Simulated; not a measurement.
Reactions of H$_{8}$OSi$_{2}$Sn (`[SiH3][SiH2][O][SnH3]`).

Computed with an electronic-structure code on PBE0-D4/def2-TZVP structures; ΔE is electronic, products minus reactants. CCSD(T)/CBS is the MP2 limit (def2-TZVPP, def2-QZVPP) plus CCSD(T) − MP2 in def2-TZVPP, frozen cores. This one scheme is used for every species. Functionals use def2-TZVPP. B3LYP here is the variant with VWN-RPA as its local correlation; programs differ in this. def2 core potentials past Kr. For Se, Sn outer-core shells are correlated without core-valence functions, which leaves a few kJ/mol of doubt a bond. Scalar relativity is left out up to krypton. One conformer a species, not always the lowest.

| reaction | CCSD(T)/CBS(def2) (kJ/mol) |
| --- | --- |
| `[SiH3][SiH2][O][SnH3]` + `N[SiH2]OC[SiH3]` → `[SiH3]C[O][SnH3]` + `N[SiH2]O[SiH2][SiH3]` | ? |
| `[SiH3][SiH2][O][SnH3]` + HCl → `[Cl][SnH3]` + `O[SiH2][SiH3]` | -50 |
| `[SiH3][SiH2][O][SnH3]` + HCl → `Cl[SiH2][O][SnH3]` + SiH₄ | ? |
| `[SiH3][SiH2][O][SnH3]` + `C[SeH]` → `C[Se][SnH3]` + `O[SiH2][SiH3]` | -38 |
| `[SiH3][SiH2][O][SnH3]` + `C[SiH2]F` → `C[SiH](F)[SnH3]` + `O[SiH2][SiH3]` | 23 |
| `[SiH3][SiH2][O][SnH3]` + propene → `C=C[CH2][SnH3]` + `O[SiH2][SiH3]` | 55 |
| `[SiH3][SiH2][O][SnH3]` + `CSS` → `CSS[SiH2][SiH3]` + `[OH][SnH3]` | ? |
| `[SiH3][SiH2][O][SnH3]` + `F[SiH2][SiH2]F` → `F[SiH2][SnH3]` + `F[SiH2]O[SiH2][SiH3]` | -129 |
| `[SiH3][SiH2][O][SnH3]` + `CS[SiH2]O` → `O[SiH2]S[SiH2][SiH3]` + `C[O][SnH3]` | 85 |
| `[SiH3][SiH2][O][SnH3]` + `OC(F)(F)F` → `FC(F)(F)O[SiH3]` + `[SiH3][O][SnH3]` | -87 |

(1) Fill in the missing values. (Best estimate.)

Largest T1 diagnostic: 0.014, for `[SiH3][SiH2][O][SnH3]`.

Results:

(1) Computed: `[SiH3][SiH2][O][SnH3]` + `N[SiH2]OC[SiH3]` → `[SiH3]C[O][SnH3]` + `N[SiH2]O[SiH2][SiH3]`: -2.7 kJ/mol; `[SiH3][SiH2][O][SnH3]` + HCl → `Cl[SiH2][O][SnH3]` + SiH₄: -124.4 kJ/mol; `[SiH3][SiH2][O][SnH3]` + `CSS` → `CSS[SiH2][SiH3]` + `[OH][SnH3]`: +39.3 kJ/mol.

Wall times of runs on species here (2 to 14 atoms): PBE0-D4/def2-TZVPP single point (27 runs), 0.2 to 6.5 s each on 2 to 4 threads, plus one NVIDIA H100 GPU for one of the runs; CCSD(T)/def2-TZVPP single point (27 runs), 0.25 s to 16 min each on 2 to 4 threads, plus one NVIDIA H100 GPU for 4 of the runs. They ran on various AMD EPYC, Arm Neoverse and Intel Xeon processors (where recorded). Some hosts and some GPUs were shared, so the times are rough. The program was a development build.
